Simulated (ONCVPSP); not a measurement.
**Pseudopotential generation for americium (Am): ONCV, PBE, scalar-relativistic.**

americium, optimised norm-conserving Vanderbilt (ONCV), made with ONCVPSP 4.0.1 (PBE, scalar-relativistic). Core [Xe] 4f14, reference 5d10 5f7 6s2 6p6 7s2. Waves: 6s+7s: rc 2.60 bohr, ncon 4, nbas 8, qcut 4.4 1/bohr, 2 projectors; 6p: rc 2.85 bohr, ncon 3, nbas 7, qcut 5.5 1/bohr, 1 projector; 5d: rc 1.10 bohr, ncon 4, nbas 9, qcut 13.5 1/bohr, 1 projector; 5f: rc 1.75 bohr, ncon 4, nbas 9, qcut 9.6 1/bohr, 2 projectors, debl 1.2 Ha. Local part: polynomial inside 0.70 bohr (lpopt 1, dvloc0 0 Ha). Core correction: Teter function, fcfact 1.75, rcfact 1.75.

All-electron outer shells of the reference configuration (PBE, scalar-relativistic, ld1.x):

| shell | level (eV) | outermost node (bohr) | outermost maximum (bohr) |
| --- | --- | --- | --- |
| 5d | -111.16 | 0.41 | 0.75 |
| 6s | -50.82 | 0.73 | 1.26 |
| 6p | -22.86 | 0.83 | 1.52 |
| 7s | -3.88 | 1.66 | 3.43 |
| 5f | -2.53 | 0.41 | 0.96 |

(1) Estimate the cutoffs (Ha) at which the residual kinetic energy of the hardest occupied pseudo-wave falls to 1 and 0.1 mHa per electron.

(2) What does a ghost test show?

(3) Which valence shell sets the plane-wave cutoff?

Answers

(1) 48 Ha and 55 Ha.

(2) Ghosts flagged at negative energy: s at -573.2 eV, p at -396.3 eV; GHOST(+) flagged for s at 10.5 eV. A true bound ghost makes a file unfit for plane-wave use.

(3) 5d: 48 Ha for 1 mHa per electron, against 37 Ha for 5f.

Its largest configuration-test error is +52 meV (5d10 5f7 6s2 6p6 6d0.5 7s1.5). 1 of 4 tests not solved or not reliable.

Run time: the ONCVPSP run behind this took 8.3 s of wall time on one thread (processor not recorded).
